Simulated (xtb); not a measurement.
Someone meant to run GFN2-xTB with ALPB(water) run with xtb on O$_{3}$S, charge -1, doublet, geometry from GFN2-xTB (a state made from the parent by changing its charge; the spin is typed, not shown lowest).

xtb was given this input:
```
$ xtb mol.xyz --gfn 2 --chrg -1 --uhf 1 --alpb water --json

# file mol.xyz
4

O    -1.31219748   -2.36104534   -0.40105998
S    -0.01732983   -0.00864587    0.46008196
O    -1.37600876    2.33763060   -0.31516580
O     2.72286590    0.04070651   -0.20393813
```

It wrote (shortened):

```
   ID    Z sym.   atoms
    1    8 O      1, 3, 4
    2   16 S      2

           -------------------------------------------------
          |                Calculation Setup                |
           -------------------------------------------------

molecular fragmentation (1/2 indicates fragments):
1222
# atoms in fragment 1/2:     1     3
 fragment masses (1/2) :       16.00       64.06
CMA distance (Bohr)    :   6.449
constraining FC (au)   :  0.0500

           -------------------------------------------------
          |                 G F N 2 - x T B                 |
           -------------------------------------------------

      * Solvation model:               ALPB
        Solvent                        water
        Parameter file                 internal GFN2-xTB/ALPB
        Dielectric constant                8.0200E+01
        Reference state                gsolv [1 M gas/solution]
        Free energy shift                  1.0808E-03 Eh       6.7819E-01 kcal/mol
        Temperature                        2.9815E+02 K
        Density                            1.0000E+00 kg/L
        Solvent mass                       1.8000E+01 g/mol
        Interaction kernel             P16
        Born radius scaling (c1)           1.4744E+00
        Born radii integrator          GBOBC
        Born offset                        0.0000E+00 a0       0.0000E+00 AA
        H-bond correction              true
        Ion screening                  false
        Surface tension                    1.0000E-05 Eh       1.5569E+01 dyn/cm
        Grid points                               230 per atom

          ...................................................
          :                      SETUP                      :
          :.................................................:
          :  # basis functions                  22          :
          :  # atomic orbitals                  21          :
          :  # shells                            9          :
          :  # electrons                        25          :
          :  max. iterations                   250          :
          :  Hamiltonian                  GFN2-xTB          :
          :  restarted?                      false          :
          :  GBSA solvation                   true          :
          :  PC potential                    false          :
          :  electronic temp.          300.0000000     K    :
          :  accuracy                    1.0000000          :
[...]
         :: total energy             -15.096959045747 Eh    ::
[...]
        18                         -0.0411341              -1.1193
        19                         -0.0405351              -1.1030
        20                         -0.0280651              -0.7637
        21                         -0.0280649              -0.7637
      -------------------------------------------------------------
                  HL-Gap            0.0093939 Eh            0.2556 eV
             Fermi-level           -0.4371431 Eh          -11.8953 eV

     #   Z          covCN         q      C6AA      α(0)
     1   8 O        0.001    -0.582    26.406     6.768
     2  16 S        0.004     0.747   108.880    17.640
     3   8 O        0.001    -0.582    26.406     6.768
     4   8 O        0.001    -0.582    26.405     6.768

 Mol. C6AA /au·bohr⁶  :        658.001804
 Mol. C8AA /au·bohr⁸  :      19923.685562
 Mol. α(0) /au        :         37.945308

Wiberg/Mayer (AO) data.
largest (>0.10) Wiberg bond orders for each atom

 ---------------------------------------------------------------------------
     #   Z sym  total        # sym  WBO       # sym  WBO       # sym  WBO
 ---------------------------------------------------------------------------
     1   8 O    1.112 --     2 S    0.976
     2  16 S    2.927 --     1 O    0.976     3 O    0.976     4 O    0.976
     3   8 O    1.112 --     2 S    0.976
     4   8 O    1.112 --     2 S    0.976
 ---------------------------------------------------------------------------

Topologies differ in total number of bonds
Writing topology from bond orders to xtbtopo.mol

molecular dipole:
                 x           y           z       tot (Debye)
 q only:       -0.062      -0.031       1.663
   full:       -0.056      -0.028       1.487       3.782
molecular quadrupole (traceless):
                xx          xy          yy          xz          yz          zz
 q only:      -11.426       0.025     -11.464      -1.295      -0.646      22.890
  q+dip:      -10.707       0.023     -10.743      -1.213      -0.605      21.450
   full:      -10.410       0.023     -10.444      -1.179      -0.588      20.854

           -------------------------------------------------
          | TOTAL ENERGY              -15.096959045747 Eh   |
          | GRADIENT NORM               0.081282174123 Eh/α |
          | HOMO-LUMO GAP               0.255621371679 eV   |
           -------------------------------------------------

normal termination of xtb
```

### Question
Why isn't this the intended calculation, and what should change?

### Answer
Coordinates in bohr were typed where the program reads ångström. The run ends without an error, but with the wrong result: -15.09696 Eh against -15.75743 Eh for the correct input (414.5 kcal/mol). Signs: gap 0.26 eV in place of 7.70 eV; gradient norm 0.081 Eh/bohr in place of 0.013 Eh/bohr. Mend: convert the coordinates to ångström or declare the unit.
```diff
-O    -1.31219748   -2.36104534   -0.40105998
-S    -0.01732983   -0.00864587    0.46008196
-O    -1.37600876    2.33763060   -0.31516580
-O     2.72286590    0.04070651   -0.20393813
+O     -0.69438500    -1.24941139    -0.21223180
+S     -0.00917055    -0.00457520     0.24346489
+O     -0.72815248     1.23702084    -0.16677856
+O      1.44087858     0.02154096    -0.10791941
```
